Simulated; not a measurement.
Ionisation ladder of fermium, from Fm LXXXIX to Fm C. Each ion is in the ground configuration listed by NIST, and IE = E(next ion) - E(this ion), with E = 0 for the bare nucleus. All-electron calculation, scalar-relativistic Kohn-Sham, PBE, spin-unpolarised, spherical densities, point nucleus. Program: a radial shooting solver on a logarithmic mesh with Libxc functionals.

species,configuration,"IE, Delta-SCF (eV)",-e(HOMO) (eV),HOMO,<r> HOMO (bohr),"IE, NIST (eV)",kind,error (eV)
Fm LXXXIX,[Ne] 3s2,14933.3,14846.5,3s,0.121,14800,theory,+133.3
Fm XC,[Ne] 3s1,15121.3,15033.0,3s,0.121,15000,theory,+121.3
Fm XCI,[Ne],31824,31594,2p,0.0473,30300,theory,+1523.5
Fm XCII,[He] 2s2 2p5,32326,32094,2p,0.0471,30800,theory,+1526.2
Fm XCIII,[He] 2s2 2p4,32831,32596,2p,0.0468,31300,theory,+1530.6
Fm XCIV,[He] 2s2 2p3,33336,33100,2p,0.0466,31800,theory,+1535.9
Fm XCV,[He] 2s2 2p2,33841,33604,2p,0.0464,38400,theory,-4558.6
Fm XCVI,[He] 2s2 2p1,34346,34108,2p,0.0462,39100,theory,-4754.3
Fm XCVII,[He] 2s2,40216,39993,2s,0.0486,40000,theory,+215.7
Fm XCVIII,[He] 2s1,40678,40457,2s,0.0485,40482,theory,+196.0
Fm XCIX,[He],159598,158608,1s,0.0119,158171,theory,+1427.1
Fm C,1s1,161445,160573,1s,0.0119,160808,theory,+637.3

Reference values: NIST Atomic Spectra Database (exp. = measured, semi-emp. = semi-empirical, theory = theoretical value adopted there). Errors are taken from the NIST values before rounding. The ionisation energy per charge of the ion left behind rises most, in proportion, at Fm XCIX ([He]), from 415.08 to 1612.1 eV. Spin polarisation and multiplet splitting are left out, so open shells lie too high by an amount that depends on their filling. Spin-orbit splitting is averaged out at the scalar-relativistic level. Nuclear size, the Breit interaction and QED, all absent here, shift the 1s and 2s values of heavy ions.

Beside tabulated values, note that spin-unpolarised runs miss the spin-polarisation part of the exchange energy of open shells, and scalar-relativistic runs lack spin-orbit coupling.

Run times: 12 timed runs behind this took 0.02 to 0.06 s of wall time each (median 0.04 s), on one thread (processor not recorded).
